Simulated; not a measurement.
Species: Sr24+. Configuration: [Ne] 3s1.75 3p2 4s0.25 (fractional occupations, a model configuration).

All-electron calculation, Dirac Kohn-Sham, PBE, spin-unpolarised, spherical densities, point nucleus; open shells fill j = l - 1/2 first. Program: a radial shooting solver on a logarithmic mesh with Libxc functionals.

Energy parts (eV):
| part | energy |
|---|---|
| total | -76092.178 |
| kinetic | 78723.515 |
| electron-nucleus | -166466.468 |
| Hartree | 13560.643 |
| exchange-correlation | -1909.869 |

Orbitals (lengths in bohr, moments of r in powers of bohr; r(max) is where P^2 peaks; r(90%) holds 90 % of the orbital's charge):
\begin{tabular}{lrrrrrr}
orbital & occ. & eigenvalue (eV) & r(90%) & r(max) & <r^2> & small-component weight \\ \hline
1s1/2 & 2 & -17046.38 & 0.0701 & 0.02553 & 0.002066 & 1.91e-02 \\
2s1/2 & 2 & -3228.816 & 0.262 & 0.1444 & 0.03398 & 3.94e-03 \\
2p1/2 & 2 & -3045.885 & 0.237 & 0.1129 & 0.02579 & 3.92e-03 \\
2p3/2 & 4 & -2975.666 & 0.242 & 0.1163 & 0.02709 & 3.81e-03 \\
3s1/2 & 1.75 & -1204.900 & 0.615 & 0.3985 & 0.2039 & 1.39e-03 \\
3p1/2 & 2 & -1142.237 & 0.605 & 0.3805 & 0.1921 & 1.35e-03 \\
3p3/2 & 0 & -1126.071 & 0.613 & 0.3868 & 0.1978 & 1.33e-03 \\
4s1/2 & 0.25 & -620.2913 & 1.13 & 0.8086 & 0.7302 & 6.79e-04 \\
\end{tabular}

The highest occupied level is 4s1/2 at -620.29 eV. The configuration is held as typed, so some empty levels lie below it. The density falls to 0.001 e/bohr^3 at r = 1.42 bohr.

Cost: the run behind this took 0.07 s of wall time on one thread (processor not recorded).
